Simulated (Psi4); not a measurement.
C2H2, charge +1, doublet, geometry from GFN2-xTB (a state made from the parent by changing its charge; the spin is typed, not shown lowest). Base run: BLYP/aug-cc-pVTZ (Psi4).

Here is a job for Psi4.
```
memory 2 GB

molecule mol {
1 2
C    -0.005518    0.032082    0.612324
C    -0.017105    0.044938   -0.611300
H     0.052121   -0.213586   -1.666241
H     0.083618   -0.248535    1.660100
}

set {
  basis aug-cc-pvtz
  reference uks
}

energy('blyp')
print_variables()
```

Variants of this job, named by their change:

```tsv
change	ΔE vs base (mEh)	basis functions	orbitals kept	SCF cycles
base	0.000	138	138	7
s_tolerance = 1e-6 (with s_orthogonalization canonical)	0.000	138	138	7
s_tolerance = 1e-4 (with s_orthogonalization canonical)	0.073	138	135	7
s_orthogonalization = symmetric	0.000	138	138	7
s_tolerance = 1e-5 (with s_orthogonalization canonical)	0.000	138	138	7
s_orthogonalization = partialcholesky	0.000	138	138	7
s_tolerance = 1e-3 (with s_orthogonalization canonical)	0.281	138	130	7
puream = off	-2.265	160	160	7
s_tolerance = 1e-2 (with s_orthogonalization canonical)	61.610	138	118	7
```

Open shells are given as the SCF converged; they aren't shown to be the lowest states, and a large step between rows can be another state.
